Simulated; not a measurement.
The gradient vanishes at this geometry of C6H6Si.

```xyz
13

Si     2.6260    -0.8999    -0.4254
C      0.8565    -0.3364    -0.1571
C     -0.3863    -1.1500    -0.4839
C     -1.6507    -0.5012    -0.1866
C      0.8097     0.8714     0.3582
C      0.8332     2.0652     0.8661
C     -2.6883     0.0472     0.0643
H      2.2184    -2.2653    -1.0015
H     -0.3289    -2.1011     0.0559
H     -0.3549    -1.4183    -1.5452
H      0.8516     2.2147     1.9403
H      0.8237     2.9432     0.2293
H     -3.6102     0.5304     0.2856
```
Charge 0, spin multiplicity 1.

Question: Is this stationary point a minimum or a saddle point for PBE0/def2-TZVP, restricted? Give the evidence from the Hessian.

Answer: Minimum. Vibrational wavenumbers (cm⁻¹): 46, 103, 106, 155, 244, 272 (the lowest ones). Another start of this set ends 53.0 kcal/mol lower at this level (C1=CC2=C[Si@H]2C=C1; C1).
